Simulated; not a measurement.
Neutral astatine, 85 electrons, occupied as [Hg] 6p5. All-electron calculation, scalar-relativistic Kohn-Sham, PBE, spin-polarised, spherical densities, finite nucleus; open shells are filled with parallel spins first (spin-orbit coupling, left out, can overturn this in heavy ions); Fermi nuclear charge, rms radius 5.5391 fm; hard spherical wall at 5 bohr. Program: a radial shooting solver on a logarithmic mesh with Libxc functionals.

Local quantities along the radius. ELF = 1/(1 + alpha^2) is the electron localisation function; alpha = (tau - tau_W)/tau_unif compares the Pauli kinetic energy density with that of the uniform gas (summed over spins); 4 pi r^2 rho is in e/bohr; -r V(r) is the screened charge that the Kohn-Sham potential of spin up presents (atomic units); r v_xc is r times the local exchange-correlation potential of spin up (hartree bohr). tau is taken from the large components.

r (bohr)	ELF	alpha	4 pi r^2 rho	-r V(r)	r v_xc
0.0006847	1.000	0.01999	8.570	84.67	-0.1342
0.0009132	1.000	0.02146	12.97	84.54	-0.1481
0.001218	0.999	0.02367	19.37	84.35	-0.1675
0.001624	0.999	0.02702	28.39	84.11	-0.1937
0.002149	0.999	0.03202	40.25	83.80	-0.2262
0.002867	0.998	0.04023	55.88	83.39	-0.2668
0.003824	0.997	0.05413	74.44	82.84	-0.3139
0.0051	0.994	0.07941	93.95	82.13	-0.3656
0.006802	0.984	0.1295	110.6	81.20	-0.4178
0.009072	0.946	0.2386	119.4	80.02	-0.4647
0.0121	0.807	0.4884	117.6	78.53	-0.5003
0.01614	0.508	0.9848	109.1	76.64	-0.5239
0.02135	0.336	1.407	106.9	74.36	-0.5492
0.02848	0.450	1.106	123.8	71.53	-0.6451
0.03799	0.687	0.6742	152.7	68.11	-0.7922
0.05066	0.726	0.6141	161.9	64.01	-0.8878
0.06757	0.486	1.029	139.5	59.20	-0.8995
0.09012	0.365	1.319	129.4	53.71	-0.9395
0.1202	0.636	0.7572	151.3	47.70	-1.158
0.1603	0.668	0.7044	138.1	41.20	-1.234
0.2121	0.318	1.465	94.12	34.55	-1.119
0.2829	0.508	0.9834	98.22	27.81	-1.322
0.3774	0.717	0.6284	99.61	21.40	-1.500
0.5033	0.465	1.073	56.50	15.87	-1.323
0.6713	0.364	1.323	32.64	11.40	-1.206
0.8953	0.659	0.7193	26.11	7.875	-1.309
1.194	0.516	0.9681	14.97	5.096	-1.184
1.593	0.359	1.336	7.521	3.152	-1.044
2.107	0.601	0.8154	4.752	1.988	-1.066
2.811	0.740	0.5924	2.551	1.240	-0.9970
3.749	0.514	0.9730	0.7007	0.6716	-0.6514

On this mesh the ELF has minima near r = 0.021, 0.090, 0.21, 0.58, 1.6 bohr, which separate the shells, and maxima near 0.044 (0.74), 0.14 (0.71), 0.38 (0.72), 0.90 (0.66), 2.8 (0.74).

Time and hardware: the run behind this took 0.38 s on one thread (processor not recorded).
